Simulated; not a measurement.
Reactions of CH₆F₂GeSi, SMILES `F[SiH](F)[CH2][GeH3]`.

Gas-phase electronic energies from the program, PBE0-D4/def2-TZVP geometries. CCSD(T)/CBS adds triple-zeta CCSD(T) − MP2 to the extrapolated MP2 energy (def2 sets, frozen cores). This one scheme is used for every species. Functionals use def2-TZVPP. For Ge outer-core shells are correlated without core-valence functions, which leaves a few kJ/mol of doubt a bond. Scalar relativity is left out up to krypton. One conformer a species, not always the lowest.

```csv
reaction,HF/CBS(def2) (kJ/mol),CCSD/CBS(def2) (kJ/mol),r2SCAN-D4 (kJ/mol),ωB97M-V (kJ/mol),CCSD(T)/CBS(def2) (kJ/mol)
`F[SiH](F)[CH2][GeH3]` + `C=O` → `O=C[CH2][GeH3]` + `F[SiH2]F`,16,23,18,23,23
`F[SiH](F)[CH2][GeH3]` + `C1=CN1` → `[GeH3][N]1C=C1` + `C[SiH](F)F`,2,8,2,6,6
`F[SiH](F)[CH2][GeH3]` + `CN[SiH](O)O` → `O[SiH](O)[SiH](F)F` + `CN[CH2][GeH3]`,205,202,197,204,200
`F[SiH](F)[CH2][GeH3]` + `OC(O)=S` → `OC(=S)[O][GeH3]` + `C[SiH](F)F`,-61,-42,-44,-43,-41
```

Largest T1 diagnostic: 0.016, for `OC(O)=S`.

Wall-clock times of runs on species here: PBE0-D4/def2-TZVP vibrational analysis (6 runs), 4 s to 2.4 min each. They ran on 2 to 4 threads of various AMD EPYC, Arm Neoverse and Intel Xeon processors (where recorded). Some shared hosts; development build.
